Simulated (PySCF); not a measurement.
Species: C5H6Cl2O2 (charge +1 and doublet state).
Cartesian coordinates in Å at the GFN2-xTB level; atoms count from 1:
```
atom  x, y, z in Å
C1    -0.890   -1.208    1.017
C2    -0.523    0.269    0.777
C3    -0.037    0.545   -0.581
O4     1.077   -0.035   -1.065
C5     2.133   -0.402   -0.274
O6     2.164   -0.355    0.907
C7    -0.681    1.402   -1.481
Cl8   -2.151    2.140   -1.112
Cl9   -0.026    1.686   -3.014
H10   -1.175   -1.334    2.057
H11   -0.064   -1.881    0.807
H12   -1.732   -1.478    0.385
H13   -1.358    0.918    1.030
H14    0.317    0.468    1.469
H15    2.941   -0.726   -0.943
```

The hyperfine couplings belong to this conformer and change with its torsions.

The species is `Cl[C]([C+](CC)OC=O)Cl` [radical] (charge +1).

Computed with UKS B3LYP, pcH-1 on C Cl H O, non-relativistic, mean-field spin-orbit, GIAO in PySCF 2.14.0. Geometry: GFN2-xTB, one conformer, isolated ion. The geometry wasn't refined by DFT: couplings that depend on bond lengths, twists or pyramidal angles can differ widely from those at the functional's own minimum, by a factor of two or more for some ions and for spin on atoms past the first row. Stability of the SCF solution: not tested.

Problem. What is the g tensor, term by term?

Solution. 
| Δg (ppt) | 1 | 2 | 3 |
| --- | --- | --- | --- |
| relativistic mass correction | -0.23 | -0.23 | -0.23 |
| gauge correction | 0.00 | 0.05 | 0.04 |
| orbital Zeeman/spin–orbit | -0.62 | 14.88 | 16.94 |
| total | -0.86 | 14.69 | 16.74 |

So g = 2.00146, 2.01701, 2.01906 and g_iso = 2.01251; the tensor is close to axial: the two nearest values differ by 12 % of g3 − g1. Axes: g2 points within 7° of the C3–O4 bond.

Problem. How much does each term add to the isotropic shift?

Solution. The orbital-Zeeman/spin–orbit term 10.40, the mass correction -0.23 and the gauge correction 0.03 ppt, for a total of 10.19 ppt. The orbital-Zeeman/spin–orbit term is the largest in size. The mass correction is the same along every axis, so the anisotropy comes from the other two: their spans along these axes are 0.05 (gauge) and 17.56 ppt (orbital Zeeman/spin–orbit).

Problem. At 34.18 GHz, how far is the centre of the isotropic spectrum from where a free electron (g = 2.002319) resonates?

Solution. B = hν/(g μB) with μB/h = 13.99624 MHz/mT gives 1219.63 mT for the free electron and 1213.45 mT at g_iso, 6.18 mT lower.

Problem. What are the electron Larmor frequencies g μB B/h along the three axes at 3350 mT?

Solution. 93.8433, 94.5724, 94.6685 GHz for g1, g2 and g3, a range of 825.2 MHz.

Problem. In a frozen sample, at which fields do the three g values resonate at 9.5, 34, 94 and 263 GHz (hyperfine left aside), and which band first spreads them over more than twice a line width of 0.3 mT?

Solution. 
| band | GHz | B(g3) mT | B(g2) mT | B(g1) mT | spread mT |
| --- | --- | --- | --- | --- | --- |
| X | 9.5 | 336.17 | 336.51 | 339.13 | 2.96 |
| Q | 34.0 | 1203.15 | 1204.37 | 1213.73 | 10.58 |
| W | 94.0 | 3326.34 | 3329.72 | 3355.59 | 29.25 |
| J | 263.0 | 9306.69 | 9316.14 | 9388.53 | 81.84 |

The spread grows in proportion to the frequency. X band is the first where it exceeds 0.6 mT.

The Mulliken spin populations are largest on C7 (+0.29), C3 (+0.28), Cl9 (+0.14) and Cl8 (+0.13).

The HOMO–LUMO gaps are 5.37 eV among the α and 2.86 eV among the β orbitals.

Timing: the PySCF run behind this (15 atoms in its input) took 2.4 min of wall time on one thread of Arm Neoverse V1, with a peak memory of 1.1 GiB. The host was shared with other jobs, which can slow a run.
